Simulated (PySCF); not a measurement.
Ionisation energy of Hs(86+) by level of theory

Hs(86+) [Ar] 3d4 (5D) → Hs(87+) [Ar] 3d3 (4F), as a difference of total energies. Calculation: PySCF 2.14, in an uncontracted even-tempered set (16 s from 34 bohr⁻², ratio 2.5; 13 p from 44 bohr⁻², ratio 2.5; 7 d from 44 bohr⁻², ratio 2.5; 4 f from 160 bohr⁻², ratio 2.7; 3 g from 240 bohr⁻², ratio 2.7); scalar relativity by spin-free X2C-1e. Correlated levels: outer shells: [Ne] frozen; virtual orbitals above 40 to 60 times the deepest correlated orbital energy dropped. The calculations carry no spin-orbit coupling.

```csv
method,ionisation energy (eV)
UHF,12681.3
LDA,12677.1
PBE,12676.1
PBE0,12677.9
r2SCAN,12676.4
BLYP,12676.2
MN15,12683.4
MP2 (outer shells),12681.8
SCS-MP2 (outer shells),12681.3
```

Spin-orbit coupling is strong in these open shells (close to jj coupling). The scalar numbers leave it out and a first-order estimate fails, so it can dominate the gap to the real levels.

Breit and QED terms and the two-electron picture change are absent.

For comparison: 12910 ± 240 eV (theoretical estimate listed by NIST; NIST Atomic Spectra Database, ionization energies).
